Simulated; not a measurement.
System: C₃H₉GaO₃ (charge 0, singlet). 
Geometry from a B3LYP-D3(BJ)/def2-TZVP optimisation:
SMILES: C[O][Ga]([O]C)[O]C
```xyz
16

C      0.5826     2.6990     0.2776
O     -0.4737     1.7541     0.2482
Ga    -0.2590     0.0021     0.0177
O     -1.7240    -0.9939    -0.0038
C     -1.6824    -2.4044    -0.1786
O      1.3010    -0.8481    -0.1939
C      2.5797    -0.2383    -0.1923
H      1.3188     2.4783     1.0575
H      1.1072     2.7617    -0.6816
H      0.1482     3.6781     0.4902
H     -0.6656    -2.7935    -0.2817
H     -2.1518    -2.8869     0.6831
H     -2.2481    -2.6732    -1.0750
H      2.8219     0.2076     0.7781
H      2.6718     0.5382    -0.9587
H      3.3222    -1.0111    -0.4038
```
Charge 0, spin multiplicity 1.

Property: vertical ionisation energy (to the doublet state of charge +1; each state is the SCF solution reached for its spin), in eV. Cores are frozen in the correlated levels unless marked. UHF or UKS for open shells. Spin-orbit coupling is left out. The frozen core is the preceding noble-gas configuration, with the filled d and f shells of earlier blocks. No relativistic terms. 

```json
[
 {"level": "HF/aug-cc-pVTZ", "program": "unnamed code", "vertical ionisation energy (eV)": "8.91"},
 {"level": "r2SCAN/def2-TZVPD", "program": "unnamed code", "vertical ionisation energy (eV)": "9.20"},
 {"level": "PBE0/def2-TZVPD", "program": "unnamed code", "vertical ionisation energy (eV)": "9.63"},
 {"level": "wB97M-V/def2-TZVPD", "program": "unnamed code", "vertical ionisation energy (eV)": "10.12"},
 {"level": "RI-MP2/aug-cc-pVTZ", "program": "unnamed code", "vertical ionisation energy (eV)": "10.73"},
 {"level": "CCSD/aug-cc-pVDZ", "program": "unnamed code", "vertical ionisation energy (eV)": "10.14"}
]
```
